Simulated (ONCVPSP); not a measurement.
Pseudopotential generation for Tb (Z = 65): ONCV, PBE, scalar-relativistic.

| Property | Result |
| --- | --- |
| Element | Tb (Z = 65) |
| Generator | ONCVPSP 4.0.1 |
| Type | optimised norm-conserving Vanderbilt (ONCV) |
| Functional | PBE |
| Relativity | scalar-relativistic |
| Frozen core | [Kr] 4d10 5s2 |
| Valence charge | 17 |
| Reference configuration | 4f9 5p6 5d1 6s1 |
| Partial waves | 6s: rc 3.65 bohr, ncon 5, nbas 9, qcut 1.4 1/bohr, 2 projectors, debl 0.9 Ha; 5p: rc 1.60 bohr, ncon 4, nbas 8, qcut 5.6 1/bohr, 3 projectors, debl 3.3 Ha; 5d: rc 2.30 bohr, ncon 4, nbas 7, qcut 4.3 1/bohr, 1 projector; 4f: rc 1.10 bohr, ncon 3, nbas 8, qcut 14.6 1/bohr, local |
| Local potential | the f channel |
| Core correction | Teter function, fcfact 3.25, rcfact 1.3 |

All-electron outer shells of the reference configuration (PBE, scalar-relativistic, ld1.x):

| shell | level (eV) | outermost node (bohr) | outermost maximum (bohr) |
| --- | --- | --- | --- |
| 5s | -46.62 | 0.64 | 1.18 |
| 5p | -24.03 | 0.69 | 1.35 |
| 6s | -3.47 | 1.61 | 3.58 |
| 4f | -2.25 | – | 0.56 |
| 5d | -0.94 | 0.78 | 2.20 |

Does this generation succeed?

No. ONCVPSP 4.0.1 stopped with "sratom123: lschfb convergence ERROR n,l,iter= 4 3 4": the all-electron bound-state solver failed for one shell.

Cost: the ONCVPSP run behind this lasted 0.05 s of wall time on one thread (processor not recorded).
